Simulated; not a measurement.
Ionisation of neutral polonium, [Hg] 6p4, to [Hg] 6p3 as the strength of local exchange is varied. Method: Dirac Kohn-Sham, Slater X-alpha exchange (alpha = 2/3 is LDA exchange), no correlation, spin-unpolarised, spherical densities, finite nucleus; open shells fill j = l - 1/2 first; Fermi nuclear charge, rms radius 5.5628 fm; computed with a radial shooting solver on a logarithmic mesh with Libxc functionals.

| alpha | E(Po) (hartree) | exchange (hartree) | IE (eV) | -e of the level emptied (eV) | <r> of it (bohr) |
|---|---|---|---|---|---|
| 0.667 | -22220.0287 | -386.4270 | 7.321 | 3.907 (6p3/2) | 3.041 |
| 0.717 | -22249.0156 | -415.9510 | 7.733 | 4.266 (6p3/2) | 2.990 |
| 0.755 | -22271.0717 | -438.4409 | 8.054 | 4.547 (6p3/2) | 2.953 |
| 0.892 | -22350.7754 | -519.8939 | 9.256 | 5.617 (6p3/2) | 2.830 |
| 0.903 | -22357.1875 | -526.4591 | 9.356 | 5.707 (6p3/2) | 2.821 |
| 1.003 | -22415.5661 | -586.3139 | 10.284 | 6.548 (6p3/2) | 2.742 |

NIST Atomic Spectra Database: 8.418 eV (measured). The Delta-SCF value meets it near alpha = 0.80. Spin polarisation and multiplet splitting are left out, so open shells lie too high by an amount that depends on their filling.

Beside tabulated values, note that spin-unpolarised runs miss the spin-polarisation part of the exchange energy of open shells.

Run times: 12 timed runs behind this took 0.21 to 0.23 s of wall time each (median 0.22 s), on one thread (processor not recorded).
